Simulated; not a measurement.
Species: SeCl₂ (charge 0, triplet). 
Structure (B3LYP-D3(BJ)/def2-TZVP minimum search):
```xyz
3

Se    -0.0086    -0.0076     0.2791
Cl     1.4340     1.6985    -0.1887
Cl    -1.4167    -1.6832    -0.3694
```
Charge 0, spin multiplicity 3.

Basis-set convergence of Hartree-Fock and CCSD correlation energies (hartree) with the program. Cores are frozen in MP2, double hybrids, RPA and coupled cluster. Open shells: UHF or UKS. Spin-orbit coupling is left out. Frozen are the shells of the preceding noble gas and the d and f shells that filled before the atom's block. Non-relativistic.

```csv
basis,functions,E(HF),"E(corr, CCSD)"
def2-SVPD,95,-3318.23016,-0.43677
def2-TZVPPD,159,(withheld),(withheld)
```

Task: Complete the blanks.

Result: 
- def2-TZVPPD, E(HF): -3318.83283
- def2-TZVPPD, E(corr, CCSD): -0.56129
